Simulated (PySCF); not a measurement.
## Dipole response of No(69+) (nobelium, charge +69)

[Ar] 3d10 4s2 4p3, high-spin 4S determinant. All numbers are calculated (PySCF 2.14, no relativity, point nucleus, in an uncontracted even-tempered set (17 s from 12 bohr⁻², ratio 2.5; 11 p from 16 bohr⁻², ratio 2.5; 7 d from 29 bohr⁻², ratio 2.5; 4 f from 75 bohr⁻², ratio 2.7; 4 g from 110 bohr⁻², ratio 2.7)). Coupled (time-dependent) response in atomic units; α is the mean over directions.

| method | mean α (bohr³) | C₆ (like pair) | S(−4) |
| --- | --- | --- | --- |
| UHF | 0.01441 | 0.001257 | 0.0004278 |
| PBE0 | 0.01370 | 0.001192 | 0.0003683 |

S(−4) is the Cauchy moment in α(ω) = α(0) + S(−4) ω² + …

α(iu) at PBE0:

```csv
u (hartree),α(iu) (bohr³)
0,0.01370
0.800,0.01347
1.60,0.01284
3.20,0.01103
4.80,0.009230
6.40,0.007763
8.00,0.006605
12.0,0.004621
16.0,0.003420
24.0,0.002157
40.0,0.001258
```

For an ion, C₆ is the dispersion term alone; charge-induced terms of lower order in 1/R come first.

A non-relativistic calculation at this Z misses sizeable relativistic shifts. Spin-orbit coupling, which splits the p, d and f shells strongly at this Z, is absent. Spin-orbit coupling is strong in this species (close to jj coupling), so the high-spin LS determinant is a model state, not a physical level.
